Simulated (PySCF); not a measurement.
## Nuclear quadrupole coupling in `C=C[P@](C)(=S)C1CCCC1`

Species: C8H15PS.
Structure used (PBE0-D3(BJ)/def2-SVP), in Å, numbered top down from 1:
```
atom  x, y, z in Å
C1    -3.058    1.470   -0.301
C2    -2.325    0.433   -0.702
P3    -1.170   -0.398    0.424
C4    -1.656   -2.151    0.340
S5    -1.139    0.332    2.239
C6     0.445   -0.307   -0.449
C7     0.872    1.160   -0.671
C8     2.369    1.175   -0.372
C9     2.487    0.197    0.791
C10    1.578   -0.963    0.382
H11   -3.752    1.982   -0.975
H12   -2.971    1.828    0.732
H13   -2.387    0.048   -1.728
H14   -2.638   -2.254    0.822
H15   -1.709   -2.503   -0.702
H16   -0.924   -2.750    0.899
H17    0.309   -0.832   -1.410
H18    0.613    1.524   -1.676
H19    0.353    1.806    0.058
H20    2.748    2.182   -0.140
H21    2.938    0.801   -1.242
H22    2.082    0.663    1.704
H23    3.519   -0.122    1.002
H24    1.202   -1.511    1.260
H25    2.124   -1.683   -0.247
```

Field gradients from the PBE0/pcSseg-1 density (PySCF, non-relativistic), principal values in atomic units, ordered |Vxx| ≤ |Vyy| ≤ |Vzz|:

```json
{"atom": "S5", "Vxx": "-1.0886", "Vyy": "-1.2371", "Vzz": "2.3257"}
```

Find the asymmetry η = (Vxx − Vyy)/Vzz and the couplings χ = eQV/h (234.96 MHz × Q in barn × V in au), with Q(33S) = −0.0678 b.

| atom | environment | nucleus | η | χzz (MHz) | χxx (MHz) | χyy (MHz) |
| --- | --- | --- | --- | --- | --- | --- |
| S5 | sulfur bonded to P | 33S | 0.06 | -37.05 | 17.34 | 19.71 |

The tensor is traceless: Vxx + Vyy + Vzz = 0.

What is Vzz at S5 in SI units (1 au = 9.71736 × 10²¹ V/m²)?

2.3257 au = 22.599 × 10²¹ V/m².

And the gradient at the other heavy atoms, for which no coupling is worked out here?

```
atom                     environment  Vzz (au)     η
  C1            terminal =CH2 carbon     0.433  0.24
  C2                alkene CH carbon     0.237  0.93
  P3  phosphorus bonded to 3 C and S    -0.153  0.81
  C4  sp3 carbon bound to phosphorus     0.077  0.32
  C6  sp3 carbon bound to phosphorus     0.056  0.76
  C7                 ring CH2 carbon     0.117  0.50
  C8                 ring CH2 carbon     0.049  0.69
  C9                 ring CH2 carbon     0.074  0.94
 C10                 ring CH2 carbon     0.115  0.33
```

Were the hydrogens deuterons (Q(2H) = 0.00286 b), χzz would run from 184 kHz (H19) to 204 kHz (H11).

Isolated species at its PBE0-D3(BJ)/def2-SVP geometry (one conformer only). The small basis limits the accuracy of the gradients.

The run behind these numbers computed NMR shieldings as well. On Arm Neoverse V1, one thread, shared host, this took 76 s and 1.2 GiB of memory at its peak.
